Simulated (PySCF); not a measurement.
## Mayer bond orders and bond lengths

Compound: C₇H₁₀Se.
SMILES with atom numbers: `[CH:1]1=[CH:2][Se:3][C@H:4]([CH:5]2[CH2:6][CH2:7]2)[CH2:8]1` (hydrogens: H9 on C1; H10 on C2; H11 on C4; H12 on C5; H13, H14 on C6; H15, H16 on C7; H17, H18 on C8)

Structure used (PBE0-D3(BJ)/def2-SVP), in Å, numbered top down from 1:
```
atom  x, y, z in Å
C1     2.2310    0.5886   -0.0063
C2     2.4192   -0.6893   -0.3523
Se3    1.0486   -1.8660    0.2162
C4    -0.0178   -0.2342    0.6040
C5    -0.9516    0.0513   -0.5387
C6    -2.2832   -0.6247   -0.6155
C7    -2.2082    0.8388   -0.2879
C8     1.0164    0.8760    0.8284
H9     2.9488    1.3744   -0.2573
H10    3.2762   -1.0831   -0.9022
H11   -0.5921   -0.4362    1.5201
H12   -0.4388    0.2356   -1.4893
H13   -2.6562   -0.9230   -1.5982
H14   -2.5483   -1.3151    0.1911
H15   -2.5270    1.5619   -1.0431
H16   -2.4213    1.1435    0.7412
H17    1.3131    0.9119    1.8937
H18    0.5638    1.8536    0.5929
```

Bond orders from the PBE0/pcSseg-1 density (PySCF). Isolated species at its PBE0-D3(BJ)/def2-SVP geometry (one conformer only). The calculation is non-relativistic, for selenium too.

(1) How far do the computed orders between heavy atoms stray from the drawn ones?

(2) Set the Mayer orders of the bonds between heavy atoms beside their lengths.

## Answers

(1) The largest departure is 0.193, at C1–C2 (drawn double, 1.807).

(2) 
| bond | drawn as | length (Å) | Mayer order |
| --- | --- | --- | --- |
| C1–C2 | double | 1.337 | 1.807 |
| C2–Se3 | single | 1.894 | 1.047 |
| Se3–C4 | single | 1.988 | 1.024 |
| C4–C5 | single | 1.503 | 0.910 |
| C5–C6 | single | 1.495 | 0.956 |
| C6–C7 | single | 1.502 | 0.979 |
| C4–C8 | single | 1.534 | 0.999 |
| C8–C1 | single | 1.501 | 1.025 |
| C7–C5 | single | 1.504 | 0.937 |

Bonds between the same two heavy elements. C–C: lowest C4–C5 (0.910, 1.503 Å), highest C1–C2 (1.807, 1.337 Å); in 6 of the 21 pairs the longer bond (by over 0.003 Å) has the higher order (by 0.02 or more). C–Se: lowest Se3–C4 (1.024, 1.988 Å), highest C2–Se3 (1.047, 1.894 Å).

Problem. And the bonds to hydrogen?

Solution. C–H: 0.93 to 0.97 (10 bonds).

Problem. Sum the orders of all bonds at each heavy atom with more than one neighbour and set the sums beside the valence in the SMILES.

Solution. C1 3.799 (drawn 4), C2 3.809 (drawn 4), Se3 2.071 (drawn 2), C4 3.875 (drawn 4), C5 3.752 (drawn 4), C6 3.841 (drawn 4), C7 3.820 (drawn 4), C8 3.893 (drawn 4). Orders between atoms that aren't bonded are not in these sums.

For a closed shell the Mayer order of atoms A and B is Σ (PS)μν (PS)νμ over the basis functions μ on A and ν on B, with P the density and S the overlap matrix.

These values come from a run that also computed NMR shieldings. On one thread of an x86-64 server, shared host, this took 40 s.
